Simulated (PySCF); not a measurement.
# A survey of ³¹P NMR shifts

Computed data (PySCF 2.14): GFN2-xTB structure, shieldings: GIAO PBE0/pcSseg-1. Averaged over atoms made equivalent by symmetry, fast rotation or ring inversion, one computed conformer, non-relativistic, no solvent.

Shieldings were converted by a linear fit to measured shifts: ³¹P (scatter 18.1 ppm rms vs H3PO4, solution or neat liquid). A few per cent of atoms miss by over 2 rms, more outside the fitted compound classes.

(1) Give the ³¹P shifts of `O=P1(c2ccco2)CC=CC1`, `CC[C@H](C)C#P`, `[SiH3]C1=CP1`.

(2) Order these by ³¹P shift, lowest first.
A. CN[SiH](P)P
B. C=PC1CCC1
C. CC(C)(C)C#P
D. C=CP=C=O
E. CCn1cpc(C(F)(F)F)c1
F. P#Cc1ccccn1

Results:

(1) 
| compound | environment | δ (ppm) |
| --- | --- | --- |
| O=P1(c2ccco2)CC=CC1 | phosphorus bonded to 3 C, O, in a 5-membered ring | 27.8 |
| CC[C@H](C)C#P | phosphorus bonded to C | -8.2 |
| [SiH3]C1=CP1 | phosphorus bonded to 2 C, H, in a 3-membered ring | -233.0 |

(2) A (-226.9 ppm, phosphorus bonded to Si, 2 H), D (-172.3 ppm, phosphorus bonded to 2 C), C (-15.7 ppm, phosphorus bonded to C), F (29.7 ppm, phosphorus bonded to C), E (112.7 ppm, phosphorus bonded to 2 C, in a 5-membered ring), B (328.7 ppm, phosphorus bonded to 2 C).

Time and hardware: 9 timed runs behind this (PBE0/pcSseg-1 NMR shielding; inputs of 8 to 20 atoms) needed 17 s to 2.7 min of wall time each (median 48 s), on one thread of Arm Neoverse V1 or Intel Xeon at 2.5 GHz (where recorded). Some hosts were shared with other jobs.
